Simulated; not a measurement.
C5H13Al⁺, that is AlEt2Me with one electron fewer. Charge 1, multiplicity 2. Geometry PBE0-D4/def2-SVP, that of the neutral singlet.

Cartesian coordinates in Å:
```
Al -0.272 -0.289 -0.112
C 1.235 -0.890 1.014
C 0.943 -0.794 2.518
H 2.128 -0.283 0.776
H 1.501 -1.931 0.758
H 1.797 -1.120 3.135
H 0.707 0.238 2.829
H 0.084 -1.421 2.814
C -0.428 1.613 -0.618
C 0.108 1.917 -2.024
H 0.109 2.234 0.123
H -1.487 1.923 -0.558
H 0.010 2.983 -2.291
H 1.178 1.666 -2.123
H -0.427 1.347 -2.803
C -1.600 -1.589 -0.749
H -1.261 -2.042 -1.699
H -2.585 -1.137 -0.950
H -1.743 -2.424 -0.043
```

LC-ωPBE has ω = 0.4 bohr⁻¹. At PBE-D4/def2-TZVP an occupied level lies above an empty one. At PBE-D4/def2-TZVP the gap within one spin of the charge 1 doublet nearly closes, so an electron or hole may be smeared out by delocalisation error.

(1) Estimate the α-spin orbital energies around the gap (eV) with PBE-D4/def2-TZVP, PBE0-D4/def2-TZVP, LC-ωPBE/def2-TZVP.

Results:

(1) 
| orbital | PBE-D4/def2-TZVP | PBE0-D4/def2-TZVP | LC-ωPBE/def2-TZVP |
| --- | --- | --- | --- |
| HOMO−5 | -13.38 | -14.85 | -17.78 |
| HOMO−4 | -13.21 | -14.69 | -17.61 |
| HOMO−3 | -13.12 | -14.61 | -17.52 |
| HOMO−2 | -13.04 | -14.53 | -17.42 |
| HOMO−1 | -11.84 | -13.31 | -16.19 |
| HOMO | -11.14 | -12.44 | -15.25 |
| LUMO | -6.34 | -5.55 | -3.40 |
| LUMO+1 | -4.97 | -4.19 | -2.09 |
| LUMO+2 | -3.52 | -2.73 | -0.70 |
| LUMO+3 | -3.39 | -2.61 | -0.58 |
| LUMO+4 | -3.27 | -2.45 | -0.34 |
| LUMO+5 | -2.64 | -1.81 | 0.28 |
| β HOMO | -10.92 | -11.96 | -14.37 |
| β LUMO | -11.04 | -10.46 | -8.65 |

Wall times with 19 atoms in the input: PBE-D4/def2-TZVP single point, 7 s; LC-wPBE/def2-TZVP single point, 8 s; PBE0-D4/def2-TZVP single point, 9 s. They ran on one NVIDIA H100 GPU, with 2 threads of AMD EPYC 7R13. Launch command: `dft run in.yaml --threads 2 --pin off --events-out ev --progress --plain --max-ram 32768MiB --backend cuda --devices 0, --max-vram 18GiB`. Each time covers all that its run computed. The hosts and some GPUs were shared with other jobs. The program was a development build.
